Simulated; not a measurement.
Question: Am V, configuration [Rn] 5f5. Method: scalar-relativistic Kohn-Sham, B86b exchange with PBE correlation, spin-polarised, spherical densities, point nucleus; open shells are filled with parallel spins first (spin-orbit coupling, left out, can overturn this in heavy ions); computed with a radial shooting solver on a logarithmic mesh with Libxc functionals. Some entries of the table are withheld. Estimate them.

| orbital | occ. | eigenvalue (hartree) | <r^2> (bohr^2) | <r> (bohr) |
|---|---|---|---|---|
| 1s down | 1 | -4619.948 | 0.0002380 | 0.01298 |
| 1s up | 1 | -4619.948 | 0.0002380 | 0.01298 |
| 2s up | 1 | -875.8351 | 0.003543 | 0.05451 |
| 2s down | 1 | -875.8347 | 0.003543 | 0.05451 |
| 2p up | 3 | -718.5945 | 0.003231 | 0.05131 |
| 2p down | 3 | -718.5940 | 0.003231 | 0.05131 |
| 3s up | 1 | -224.6407 | 0.02271 | 0.1408 |
| 3s down | 1 | -224.6184 | 0.02271 | 0.1408 |
| 3p up | 3 | -181.3675 | 0.02471 | 0.1459 |
| 3p down | 3 | -181.3440 | 0.02471 | 0.1459 |
| 3d up | 5 | -145.8786 | 0.02063 | 0.1329 |
| 3d down | 5 | -145.8603 | 0.02063 | 0.1329 |
| 4s up | 1 | -59.52255 | 0.1041 | 0.3037 |
| 4s down | 1 | -59.50838 | 0.1041 | 0.3038 |
| 4p up | 3 | -45.41625 | 0.1227 | 0.3288 |
| 4p down | 3 | -45.40472 | 0.1227 | 0.3288 |
| 4d up | 5 | -31.92903 | 0.1333 | 0.3405 |
| 4d down | 5 | -31.91623 | 0.1333 | 0.3405 |
| 4f up | 7 | -17.87313 | 0.1300 | 0.3338 |
| 4f down | 7 | -17.85207 | 0.1299 | 0.3337 |
| 5s up | 1 | -14.67156 | 0.4376 | 0.6259 |
| 5s down | 1 | -14.60012 | 0.4357 | 0.6245 |
| 5p up | 3 | -10.24915 | 0.5593 | 0.7062 |
| 5p down | 3 | -10.15491 | 0.5563 | 0.7043 |
| 5d up | 5 | -5.77211 | (1) | 0.8206 |
| 5d down | 5 | -5.65760 | (2) | 0.8184 |
| 6s up | 1 | -3.43713 | 2.012 | 1.344 |
| 6s down | 1 | -3.32944 | 2.045 | 1.355 |
| 6p up | 3 | -2.31503 | 2.939 | (3) |
| 6p down | 3 | -2.23505 | 3.018 | (4) |
| 5f up | 5 | -1.68942 | 1.643 | 1.177 |
| 5f down | 0 | -1.57343 | 1.711 | 1.197 |

Answer: 
(1) 5d up <r^2> (bohr^2): 0.7635
(2) 5d down <r^2> (bohr^2): 0.7600
(3) 6p up <r> (bohr): 1.622
(4) 6p down <r> (bohr): 1.644

The calculation behind this needed 0.48 s on one thread (processor not recorded).
